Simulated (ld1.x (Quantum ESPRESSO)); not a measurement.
# plutonium (Pu): TM semilocal pseudisation with PBE, scalar-relativistic reference atom.

* Element: Pu
* Generator: ld1.x (Quantum ESPRESSO) 7.5
* Type: norm-conserving Troullier–Martins (semilocal form)
* Functional: PBE
* Relativity: scalar-relativistic
* Frozen core: [Xe] 4f14 5d10 6s2
* Valence charge: 14
* Reference configuration: 5f6 6p6 6d0 7s0 7p0 (charge +2)
* Partial waves: 7s (bound, empty): rc 3.40 bohr; 6p (bound): rc 2.95 bohr; 6d (bound, empty): rc 2.30 bohr; 5f (bound): rc 1.00 bohr
* Local potential: the f channel
* Core correction: none

All-electron outer shells of the reference configuration (PBE, scalar-relativistic, ld1.x):

```tsv
shell	level (eV)	outermost node (bohr)	outermost maximum (bohr)
5d	-119.20	0.41	0.76
6s	-62.41	0.75	1.29
6p	-35.74	0.85	1.56
5f	-15.21	0.42	0.99
7s	-14.60	1.68	3.18
6d	-13.14	1.03	2.27
7p	-9.71	2.11	4.08
```

Results:

* Cutoffs needed: 180 Ry and 230 Ry (the cutoffs (Ry, on a coarse ladder) from which the occupation-weighted sum of valence levels, in a spherical-Bessel basis at the reference potential, stays within 10 and 1 mRy of its value at 400 Ry)
* Ghost test: ghost state, extra bound levels that the all-electron valence spectrum of the same l lacks: p at -10.1 eV; the semilocal form is local in each channel, so this says nothing of the separable form that plane-wave codes build from it; a true bound ghost makes a file unfit for plane-wave use (spherical-Bessel basis up to 400 Ry, 20 bohr box)
* Configuration tests: 1 of 7 tests not solved or not reliable; not counted: 5f6 6p6 6d0 7s0 7p1 (solver errors, printed error -2.0 eV)

Generation and tests took about 2.5 s on one core of a shared server CPU.
